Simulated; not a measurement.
## Nudged elastic band run: BF$_{2}$H$_{5}$SSi

Input:

```yaml
crystal:
  periodic: [false, false, false]
  atoms:
    - { symbol: B, position_ang: [0.600357, -1.450171, -0.714041] }
    - { symbol: S, position_ang: [1.351387, -0.925474, -2.272625] }
    - { symbol: F, position_ang: [-0.718781, -1.489561, -0.611762] }
    - { symbol: F, position_ang: [1.319031, -1.796827, 0.340597] }
    - { symbol: H, position_ang: [0.046088, 1.342806, -0.003304] }
    - { symbol: Si, position_ang: [-1.039806, 1.34097, 1.019314] }
    - { symbol: H, position_ang: [2.624733, -1.056994, -1.83469] }
    - { symbol: H, position_ang: [-1.052267, 2.660487, 1.715059] }
    - { symbol: H, position_ang: [-2.351798, 1.114394, 0.351328] }
    - { symbol: H, position_ang: [-0.778743, 0.260271, 2.010223] }
basis:
  gaussian: { orbitals: def2-SVP }
hamiltonian:
  xc: b3lyp
  dispersion: d4
neb:
  order_check: false
  images: 5
  f_tol: 0.03
  max_iterations: 60
  final_atoms:
    - { symbol: B, position_ang: [-0.13787185, -1.28259367, 0.35382546] }
    - { symbol: S, position_ang: [1.01472725, 0.19766502, -2.1154403] }
    - { symbol: F, position_ang: [-0.89163524, -2.15793146, -0.2952118] }
    - { symbol: F, position_ang: [1.09238426, -1.68338038, 0.65870453] }
    - { symbol: H, position_ang: [0.84369686, 1.48862882, -1.75081258] }
    - { symbol: Si, position_ang: [-0.88068736, 0.49094266, 1.01346129] }
    - { symbol: H, position_ang: [2.17900033, 0.09864197, -1.43450892] }
    - { symbol: H, position_ang: [0.22081874, 1.48132388, 1.20528755] }
    - { symbol: H, position_ang: [-1.86333132, 1.04657447, 0.03774566] }
    - { symbol: H, position_ang: [-1.57690067, 0.3200297, 2.32704811] }
  initial_path:
    images:
      - { positions_ang: [[0.600357, -1.450171, -0.714041], [1.351387, -0.925474, -2.272625], [-0.718781, -1.489561, -0.611762], [1.319031, -1.796827, 0.340597], [0.046088, 1.342806, -0.003304], [-1.039806, 1.34097, 1.019314], [2.624733, -1.056994, -1.83469], [-1.052267, 2.660487, 1.715059], [-2.351798, 1.114394, 0.351328], [-0.778743, 0.260271, 2.010223]] }
      - { positions_ang: [[0.45330388, -1.28149197, -0.53416629], [1.2660755, -0.72891367, -2.20776706], [-0.76282584, -1.58764058, -0.54319133], [1.25039736, -1.65164198, 0.4488229], [0.08779377, 0.96915593, -0.21361685], [-0.96724286, 1.17968372, 0.9544759], [2.49619549, -0.71062, -1.71576293], [-0.68121913, 2.43338266, 1.51863253], [-2.24331244, 1.16387085, 0.27148199], [-0.89896472, 0.21411605, 2.02119014]] }
      - { positions_ang: [[0.30625075, -1.11281294, -0.35429157], [1.18076399, -0.53235334, -2.14290913], [-0.80687067, -1.68572016, -0.47462065], [1.18176371, -1.50645695, 0.55704881], [0.12949954, 0.59550586, -0.4239297], [-0.89467972, 1.01839744, 0.88963779], [2.36765797, -0.36424601, -1.59683586], [-0.31017126, 2.20627832, 1.32220605], [-2.13482688, 1.21334769, 0.19163597], [-1.01918645, 0.16796109, 2.03215728]] }
      - { positions_ang: [[0.15919763, -0.94413392, -0.17441686], [1.09545249, -0.33579301, -2.07805119], [-0.85091551, -1.78379974, -0.40604998], [1.11313007, -1.36127193, 0.66527471], [0.17120531, 0.22185578, -0.63424254], [-0.82211658, 0.85711116, 0.82479969], [2.23912046, -0.01787201, -1.47790879], [0.06087661, 1.97917398, 1.12577958], [-2.02634131, 1.26282454, 0.11178996], [-1.13940817, 0.12180614, 2.04312442]] }
      - { positions_ang: [[0.06017447, -1.05695383, 0.00166391], [1.06854408, -0.15797367, -2.09051423], [-0.86448875, -1.90851031, -0.36910392], [1.1062148, -1.46864141, 0.66308465], [0.39536916, 0.64411346, -1.00643255], [-0.84164017, 0.735055, 0.88768689], [2.21908042, 0.02096598, -1.46344216], [0.11419065, 1.81322395, 1.15228224], [-1.97200465, 1.19074118, 0.08710853], [-1.285239, 0.18788066, 2.13776565]] }
      - { positions_ang: [[-0.03884869, -1.16977375, 0.17774469], [1.04163567, 0.01984567, -2.10297726], [-0.878062, -2.03322089, -0.33215786], [1.09929953, -1.5760109, 0.66089459], [0.61953301, 1.06637114, -1.37862256], [-0.86116376, 0.61299883, 0.95057409], [2.19904037, 0.05980398, -1.44897554], [0.16750469, 1.64727391, 1.17878489], [-1.91766799, 1.11865783, 0.06242709], [-1.43106984, 0.25395518, 2.23240688]] }
      - { positions_ang: [[-0.13787185, -1.28259367, 0.35382546], [1.01472725, 0.19766502, -2.1154403], [-0.89163524, -2.15793146, -0.2952118], [1.09238426, -1.68338038, 0.65870453], [0.84369686, 1.48862882, -1.75081258], [-0.88068736, 0.49094266, 1.01346129], [2.17900033, 0.09864197, -1.43450892], [0.22081874, 1.48132388, 1.20528755], [-1.86333132, 1.04657447, 0.03774566], [-1.57690067, 0.3200297, 2.32704811]] }
```

Command:

```bash
$ dft run input.yaml --threads 2 --pin off --max-ram 3072MiB --backend cpu --events-out ev --progress --plain --runs-dir out
```

Output, in part (warnings, iteration lines, the closing report on the highest movable image, with atoms numbered from 0):

```
NEB end point (image 0): max|allowed force component| = 2.746e-2 eV/Å (the criterion of neb.relax_end_points is 1.000e-2)
NEB end point (image 6): max|allowed force component| = 1.205e-2 eV/Å (the criterion of neb.relax_end_points is 1.000e-2)
NEB iter   1: max|band force component| = 4.385e0 eV/Å  barrier→ = 2.1450 eV  barrier← = 1.3625 eV  Δτ_max = 0.2000 Å  (176 SCF iters)
NEB iter   2: max|band force component| = 1.969e0 eV/Å  barrier→ = 1.8828 eV  barrier← = 1.1002 eV  Δτ_max = 0.1985 Å  (163 SCF iters)
NEB iter   3: max|band force component| = 3.685e0 eV/Å  barrier→ = 1.5814 eV  barrier← = 0.7989 eV  Δτ_max = 0.1028 Å  (153 SCF iters)
NEB iter   4: max|band force component| = 7.715e-1 eV/Å  barrier→ = 1.5165 eV  barrier← = 0.7340 eV  Δτ_max = 0.1176 Å  (142 SCF iters)
NEB iter   5: max|band force component| = 5.671e-1 eV/Å  barrier→ = 1.4969 eV  barrier← = 0.7144 eV  Δτ_max = 0.0834 Å  (145 SCF iters)
NEB iter   6: max|band force component| = 8.055e-1 eV/Å  barrier→ = 1.5003 eV  barrier← = 0.7177 eV  CI = image 4  Δτ_max = 0.2000 Å  (145 SCF iters)
NEB iter   7: max|band force component| = 9.022e-1 eV/Å  barrier→ = 1.9760 eV  barrier← = 1.1934 eV  CI = image 4  Δτ_max = 0.1003 Å  (147 SCF iters)
NEB iter   8: max|band force component| = 8.825e-1 eV/Å  barrier→ = 1.8862 eV  barrier← = 1.1037 eV  CI = image 4  Δτ_max = 0.1000 Å  (142 SCF iters)
NEB iter   9: max|band force component| = 7.626e-1 eV/Å  barrier→ = 2.0211 eV  barrier← = 1.2386 eV  CI = image 4  Δτ_max = 0.1031 Å  (140 SCF iters)
NEB iter  10: max|band force component| = 7.124e-1 eV/Å  barrier→ = 2.1137 eV  barrier← = 1.3311 eV  CI = image 4  Δτ_max = 0.0688 Å  (144 SCF iters)
NEB iter  11: max|band force component| = 5.289e-1 eV/Å  barrier→ = 2.0837 eV  barrier← = 1.3012 eV  CI = image 4  Δτ_max = 0.0524 Å  (146 SCF iters)
NEB iter  12: max|band force component| = 7.976e-2 eV/Å  barrier→ = 2.0760 eV  barrier← = 1.2934 eV  CI = image 4  Δτ_max = 0.0450 Å  (146 SCF iters)
NEB iter  13: max|band force component| = 7.090e-2 eV/Å  barrier→ = 2.0749 eV  barrier← = 1.2924 eV  CI = image 4  Δτ_max = 0.0398 Å  (143 SCF iters)
NEB iter  14: max|band force component| = 8.640e-2 eV/Å  barrier→ = 2.0741 eV  barrier← = 1.2915 eV  CI = image 4  Δτ_max = 0.0200 Å  (149 SCF iters)
NEB iter  15: max|band force component| = 3.652e-1 eV/Å  barrier→ = 2.0733 eV  barrier← = 1.2908 eV  CI = image 4  Δτ_max = 0.0100 Å  (149 SCF iters)
NEB iter  16: max|band force component| = 1.509e-1 eV/Å  barrier→ = 2.0730 eV  barrier← = 1.2905 eV  CI = image 4  Δτ_max = 0.0200 Å  (135 SCF iters)
NEB iter  17: max|band force component| = 2.559e-1 eV/Å  barrier→ = 2.0725 eV  barrier← = 1.2900 eV  CI = image 4  Δτ_max = 0.0100 Å  (147 SCF iters)
NEB iter  18: max|band force component| = 9.759e-2 eV/Å  barrier→ = 2.0723 eV  barrier← = 1.2897 eV  CI = image 4  Δτ_max = 0.0200 Å  (128 SCF iters)
NEB iter  19: max|band force component| = 2.972e-2 eV/Å  barrier→ = 2.0720 eV  barrier← = 1.2894 eV  CI = image 4  Δτ_max = 0.0000 Å  (281 SCF iters)
Total energy: -24896.98226867 eV, -914.9472225931 hartree
Atom 0 at     0.158365    -0.951840    -0.152841 Å, force     0.005152    -0.010464     0.004611 eV/Å
Atom 1 at     1.038726    -0.308657    -2.031232 Å, force    -0.005546    -0.001728     0.000468 eV/Å
Atom 2 at    -0.820569    -1.819116    -0.468288 Å, force    -0.004763     0.005154    -0.004864 eV/Å
Atom 3 at     1.158824    -1.351570     0.655726 Å, force     0.006336     0.006816     0.002073 eV/Å
Atom 4 at     0.184798     0.304807    -0.773525 Å, force     0.001161     0.000320    -0.004013 eV/Å
Atom 5 at    -0.805393     0.777766     0.835867 Å, force    -0.000427    -0.000310     0.001758 eV/Å
Atom 6 at     2.182410     0.087840    -1.425834 Å, force     0.000433     0.000129     0.000183 eV/Å
Atom 7 at     0.134715     1.874097     1.202670 Å, force     0.001729    -0.000333     0.002109 eV/Å
Atom 8 at    -1.974565     1.327449     0.095706 Å, force    -0.001120     0.002365    -0.002529 eV/Å
Atom 9 at    -1.257110     0.059125     2.061849 Å, force    -0.002954    -0.001950     0.000203 eV/Å
Dipole moment:     0.100446     0.428739     0.015608 e Å
```

The run converged. Neighbouring images differ by up to 1.6 eV, so the band resolves the path poorly. A vibrational analysis at the climbing image gives one clearly imaginary mode, 948i cm⁻¹: a first-order saddle point. The orbitals stay closed-shell, which can raise the energy where a bond breaks towards radicals; this wasn't checked here.

Final band (atoms are numbered from 1 in the order of the input):

```csv
image,path coordinate (Å),energy (eV),B1–S2 (Å),H5–Si6 (Å),B1–Si6 (Å)
0,0.00,0.00,1.81,1.49,3.67
1,0.92,0.01,1.81,1.49,3.64
2,1.83,0.07,1.81,1.48,3.41
3,2.75,0.49,1.85,1.51,2.87
4,3.66,2.07,2.17,1.95,2.21
5,4.76,1.00,2.92,2.66,2.04
6,5.85,0.78,3.10,3.41,2.03
```

Run time: 7.1 min on 2 threads of Arm Neoverse N1, on a shared host, peak memory 0.22 GiB.
